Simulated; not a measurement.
`O=C=CNCO` + `CBO` → `CBOCO` + `NC=C=O`  (substitution at a C–N bond)

Gas-phase electronic energies from the program, PBE0-D4/def2-TZVP geometries. CCSD(T)/CBS adds triple-zeta CCSD(T) − MP2 to the extrapolated MP2 energy (def2 sets, frozen cores). DFT in def2-TZVPP. One conformer a species, not always the lowest.

```
             level  ΔE (kJ/mol)  difference from CCSD(T)/CBS
           PBE0-D4         -1.2                         -1.1
           ωB97X-V         -3.7                         -3.6
               PBE         -2.5                         -2.4
              PBE0         -2.1                         -2.0
     HF/def2-TZVPP         -8.1                         -8.0
SCS-MP2/def2-TZVPP         -0.4                         -0.3
CCSD(T)/def2-TZVPP         -1.6                         -1.5
     HF/def2-QZVPP         -8.0                         -7.9
    MP2/def2-QZVPP          3.0                          3.1
SCS-MP2/def2-QZVPP          0.5                          0.6
       CCSD(T)/CBS         -0.1                            0
```

Largest T1 diagnostic among the species: 0.015.

In def2-TZVPP, CCSD(T) changes the Hartree–Fock value by +6.5 kJ/mol (the triples alone add +0.5 kJ/mol) and MP2 changes it by +10.2 kJ/mol.

CCSD(T)/CBS has its own doubt, a few kJ/mol and more with outer-core shells, so smaller differences from it don't rank the levels.

Wall times of runs on species here (7 to 12 atoms): PBE0-D4/def2-TZVPP single point (4 runs), 1.2 to 2.8 s each; MP2/def2-QZVPP single point (4 runs), 8.5 to 25 s each; PBE0-D4/def2-TZVP relaxation (4 runs), 9.5 to 40 s each; CCSD(T)/def2-TZVPP single point (4 runs), 17 s to 4.1 min each. They ran on 2 to 4 threads of Arm Neoverse V1 or Arm Neoverse V2 (where recorded). Some hosts were shared, so the times are rough. The program was a development build.
